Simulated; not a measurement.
Values are calculated unless marked as measured or tabulated.
The iridium ion Ir2+, 75 electrons, occupied as [Xe] 4f14 5d7.

Level of theory: Dirac Kohn-Sham, LDA (Slater exchange, Perdew-Zunger correlation), spin-unpolarised, spherical densities, finite nucleus; open shells fill j = l - 1/2 first; Fermi nuclear charge, rms radius 5.4032 fm (a radial shooting solver on a logarithmic mesh with Libxc functionals).

Energy parts (Ry):
part                       energy
total                 -35686.9887
kinetic                40633.0111
electron-nucleus      -89465.9900
Hartree                13822.4238
exchange-correlation    -676.4336

Orbitals (lengths in bohr, moments of r in powers of bohr):
| orbital | occ. | eigenvalue (Ry) | <1/r> | <r> | small-component weight |
|---|---|---|---|---|---|
| 1s1/2 | 2 | -5581.385 | 92.06 | 0.01745 | 8.49e-02 |
| 2s1/2 | 2 | -976.8736 | 22.54 | 0.07301 | 1.94e-02 |
| 2p1/2 | 2 | -936.4120 | 22.52 | 0.06019 | 1.95e-02 |
| 2p3/2 | 4 | -816.9233 | 18.58 | 0.06850 | 1.74e-02 |
| 3s1/2 | 2 | -229.4193 | 8.274 | 0.1901 | 6.43e-03 |
| 3p1/2 | 2 | -211.1803 | 8.194 | 0.1802 | 6.38e-03 |
| 3p3/2 | 4 | -185.0244 | 7.171 | 0.1955 | 5.79e-03 |
| 3d3/2 | 4 | -154.3438 | 7.070 | 0.1705 | 5.68e-03 |
| 3d5/2 | 6 | -148.6861 | 6.833 | 0.1752 | 5.51e-03 |
| 4s1/2 | 2 | -49.89596 | 3.495 | 0.4235 | 2.16e-03 |
| 4p1/2 | 2 | -42.19011 | 3.387 | 0.4268 | 2.07e-03 |
| 4p3/2 | 4 | -35.98552 | 3.029 | 0.4608 | 1.84e-03 |
| 4d3/2 | 4 | -23.29994 | 2.823 | 0.4721 | 1.64e-03 |
| 4d5/2 | 6 | -22.14794 | 2.739 | 0.4835 | 1.58e-03 |
| 4f5/2 | 6 | -5.99464 | 2.334 | 0.5315 | 1.20e-03 |
| 4f7/2 | 8 | -5.76506 | 2.300 | 0.5392 | 1.17e-03 |
| 5s1/2 | 2 | -8.48860 | 1.394 | 0.9784 | 5.22e-04 |
| 5p1/2 | 2 | -6.05798 | 1.267 | 1.064 | 4.42e-04 |
| 5p3/2 | 4 | -5.05019 | 1.137 | 1.164 | 3.74e-04 |
| 5d3/2 | 4 | -1.86252 | 0.8185 | 1.597 | 1.99e-04 |
| 5d5/2 | 3 | -1.76557 | 0.7884 | 1.653 | 1.86e-04 |

The highest occupied level is 5d5/2 at -24.022 eV. For comparison, the ionisation energy in NIST's Atomic Spectra Database is 28 eV (theoretical). In exact Kohn-Sham theory the highest level is minus the ionisation energy, but local and semilocal functionals leave it too shallow, through self-interaction and a potential that decays too fast; potentials with the right tail come closer. Summed over all electrons, <r^2> = 42.51 bohr^2, which gives a Langevin (diamagnetic) susceptibility term of -33.7 x 10^-6 cm^3/mol.

Beside tabulated values, note that spin-unpolarised runs miss the spin-polarisation part of the exchange energy of open shells.

The calculation behind this took 0.22 s on one thread (processor not recorded).
